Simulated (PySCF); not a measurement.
Numbering as in the mapped SMILES `[CH3:1][CH:2]([CH3:3])[O:4][SiH2:5][OH:6]`; H(Xn) means a hydrogen on atom n.

Geometry: PBE0-D3(BJ)/def2-SVP; GIAO absolute shieldings from PySCF 2.14, gas phase, non-relativistic, averaged over equivalent atoms.

At LC-wPBE/pcSseg-1 (159 basis functions, 27 s wall time on 1 thread of an Arm Neoverse V2, shared host):
```
      atoms  σ (ppm)
         C2    122.3
      C1/C3    161.6
         O4    256.6
         O6    293.5
        Si5    376.1
     H(Si5)    26.65
      H(C2)    27.64
      H(O6)    29.80
H(C1)/H(C3)    30.16
```

Q: Estimate the result of repeating the calculation with LDA/pcSseg-1.

A: 
```csv
atoms,σ at LDA/pcSseg-1,change
C2,106.6,-15.7
C1/C3,152.3,-9.3
O4,214.1,-42.5
O6,273.1,-20.4
Si5,334.1,-42.0
H(Si5),25.44,-1.21
H(C2),26.60,-1.04
H(O6),29.19,-0.61
H(C1)/H(C3),29.67,-0.49
```

The largest change is at O4 (oxygen bonded to C, Si). Cost: 159 basis functions, 21 s wall time on 1 thread of an Arm Neoverse V1, shared host.
